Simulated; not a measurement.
Consider the ligand exchange at the Si–N bond: `C[Si](N)(N)Cl` + H₂S → `C[Si](N)(S)Cl` + NH₃.

Program: an electronic-structure code. Geometries: PBE0-D4/def2-TZVP. ΔE: electronic, gas phase. CCSD(T)/CBS is the MP2 limit (def2-TZVPP, def2-QZVPP) plus CCSD(T) − MP2 in def2-TZVPP, frozen cores. This one scheme is used for every species. Functionals use def2-TZVPP. One conformer a species, not always the lowest.

Task: Is it downhill or uphill in electronic energy at CCSD(T)/CBS, and by how much? (An estimate is asked.)

Result: The calculation gave: Nearly level: ΔE = +0.6 kJ/mol.

Task: What do these levels give: PBE-D4, r2SCAN-D4, r2SCAN, MP2/def2-QZVPP, SCS-MP2/def2-QZVPP, CCSD/CBS(def2)? (Best estimate.)

Result: The calculation gave: PBE-D4 -8.4, r2SCAN-D4 -1.3, r2SCAN -0.9, MP2/def2-QZVPP -2.1, SCS-MP2/def2-QZVPP 2.0, CCSD/CBS(def2) 3.6 kJ/mol.

Largest T1 diagnostic among the species: 0.010.

The D4 term adds −3.7 kJ/mol with B3LYP and −2.0 kJ/mol with PBE0; it sums over pairs of atoms, weighted by their polarisabilities, and B3LYP, whose exchange is more repulsive, gets the larger term. In def2-TZVPP, CCSD(T) changes the Hartree–Fock value by −11.0 kJ/mol (the triples alone add −3.0 kJ/mol) and MP2 changes it by −15.1 kJ/mol. From PBE to PBE0 (25 % exact exchange), in def2-TZVPP and without D4, ΔE moves by +3.3 kJ/mol.

B3LYP here is the variant with VWN-RPA as its local correlation; programs differ in this.

Wall times of runs on species here (3 to 12 atoms): PBE-D4/def2-TZVPP single point (4 runs), 0.2 to 3 s each; r2SCAN-D4/def2-TZVPP single point (4 runs), 0.45 to 6 s each; PBE0-D4/def2-TZVP relaxation (4 runs), 0.6 to 43 s each; CCSD(T)/def2-TZVPP single point (4 runs), 0.3 s to 3.6 min each. They ran on 2 to 4 threads of various AMD EPYC and Arm Neoverse processors (where recorded). Some hosts were shared with other jobs. The program was a development build.
